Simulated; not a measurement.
Reaction (ligand exchange at a Ge–C bond): `[F][GeH2][CH2][GeH3]` + NH₃ → `[NH2][GeH2][F]` + `[CH3][GeH3]`

Isolated molecules relaxed with PBE0-D4/def2-TZVP; ΔE leaves out vibrations. CCSD(T)/CBS is the MP2 limit (def2-TZVPP, def2-QZVPP) plus CCSD(T) − MP2 in def2-TZVPP, frozen cores. This one scheme is used for every species. Functionals use def2-TZVPP. B3LYP here is the variant with VWN-RPA as its local correlation; programs differ in this. For Ge outer-core shells are correlated without core-valence functions, which leaves a few kJ/mol of doubt a bond. Scalar relativity is left out up to krypton. One conformer a species, not always the lowest.

`[F][GeH2][CH2][GeH3]`:

Z-matrix (Å, degrees):
```
Ge
C 1 1.935
F 1 1.748 2 107.1
H 1 1.537 2 112.9 3 115.8
H 1 1.537 2 112.9 3 -115.8
Ge 2 1.960 1 114.2 3 -179.7
H 2 1.092 1 108.5 3 58.8
H 2 1.092 1 108.4 3 -58.2
H 6 1.538 2 109.8 1 60.1
H 6 1.538 2 109.9 1 -59.5
H 6 1.537 2 109.9 1 -179.7
```

NH₃:

Cartesian coordinates in Å:
```
N 0.157 -0.233 0.025
H -0.625 -0.237 0.667
H 0.694 0.604 0.216
H -0.225 -0.134 -0.908
```

`[NH2][GeH2][F]`:

Cartesian coordinates in Å:
```
N 0.299 -1.095 0.212
Ge -0.044 0.597 -0.335
F -1.009 1.469 0.837
H 0.879 -1.190 1.033
H -0.498 -1.710 0.285
H -0.898 0.555 -1.604
H 1.271 1.374 -0.427
```

`[CH3][GeH3]`:

Cartesian coordinates in Å:
```
C 0.441 -0.440 -0.827
Ge -0.391 0.389 0.732
H 0.410 -1.526 -0.740
H -0.085 -0.148 -1.737
H 1.483 -0.127 -0.912
H -1.860 -0.054 0.857
H -0.352 1.923 0.610
H 0.353 -0.017 2.017
```

**Question.** Is it downhill or uphill in electronic energy at CCSD(T)/CBS, and by how much? (Estimate.)

**Answer.** The calculation gave: Downhill: ΔE = -20.5 kJ/mol.

**Question.** What do these levels give: ωB97M-V, B3LYP, MP2/def2-TZVPP, HF/def2-QZVPP, MP2/def2-QZVPP, CCSD/CBS(def2)? (Best estimate.)

**Answer.** The calculation gave: ωB97M-V -26.0, B3LYP -32.6, MP2/def2-TZVPP -22.6, HF/def2-QZVPP -37.6, MP2/def2-QZVPP -21.2, CCSD/CBS(def2) -21.9 kJ/mol.

Largest T1 diagnostic among the species: 0.011.

The D4 term adds +5.3 kJ/mol with B3LYP and +3.1 kJ/mol with PBE0; it sums over pairs of atoms, weighted by their polarisabilities, and B3LYP, whose exchange is more repulsive, gets the larger term. In def2-TZVPP, CCSD(T) changes the Hartree–Fock value by +14.6 kJ/mol (the triples alone add +1.5 kJ/mol) and MP2 changes it by +15.0 kJ/mol.

Wall-clock times of runs on species here (4 to 11 atoms): PBE0-D4/def2-TZVPP single point (4 runs), 0.46 to 6 s each on 2 threads; CCSD(T)/def2-TZVPP single point (4 runs), 1.6 to 32 s each on 2 threads, plus one NVIDIA H100 GPU for 2 of the runs; PBE0-D4/def2-TZVP relaxation (4 runs), 2.4 to 17 s each on 2 threads, plus one NVIDIA H100 GPU for one of the runs; wB97M-V/def2-TZVPP single point (4 runs), 1.9 to 19 s each on 2 threads; MP2/def2-QZVPP single point (2 runs), 4.8 to 18 s each on 2 threads, plus one NVIDIA H100 GPU for one of the runs; PBE0-D4/def2-TZVP vibrational analysis (3 runs), 7.5 to 84 s each on 2 threads. The processor was AMD EPYC 7R13 (where recorded). Some hosts and some GPUs were shared, and the program was a development build.
